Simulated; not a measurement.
A geometry optimisation was started from the structure below. SH3, start shape: pyramidal, angles summing to 284°.

```xyz
4

S      0.0000     0.0000     0.5570
H      1.1885     0.0000    -0.1857
H     -0.5942     1.0293    -0.1857
H     -0.5942    -1.0293    -0.1857
```
Charge 0, spin multiplicity 2.

Question: Does this structure survive relaxation with frozen-core CCSD(T)/def2-TZVP, unrestricted, and what comes out?

Answer: After 22 energy evaluations the energy has fallen by 159.9 kJ/mol and it ends as separated H2S + H (closest contact H2···H3 4.1 Å), SMILES S.[H]. Against the intended bonding: No longer counted as bonds: S1–H2 (1.40 → 4.44 Å). The end point (Cs): very flat minimum (lowest mode 2 cm⁻¹; its symmetry is not resolved).

Final geometry:
```xyz
4

S     -1.1145     0.0000     0.9103
H      2.9250     0.0000    -0.9268
H     -0.9052     0.9703     0.0082
H     -0.9052    -0.9703     0.0082
```

At the end point <S²> of the reference = 0.75. Which piece holds the spin is not read from the run. Distances between the pieces and their soft modes are only loosely converged. Bonds are judged by distance (1.2 times the sum of covalent radii, 1.32 for bridging hydrogen, 1.5 where pieces are held stiffly; atoms across a flat four-ring of two O, N, S or halogen bridges, and doubly bridged s-block atoms, are not joined).

The first relaxation and Hessian took around 2.3 core-minutes (rough).
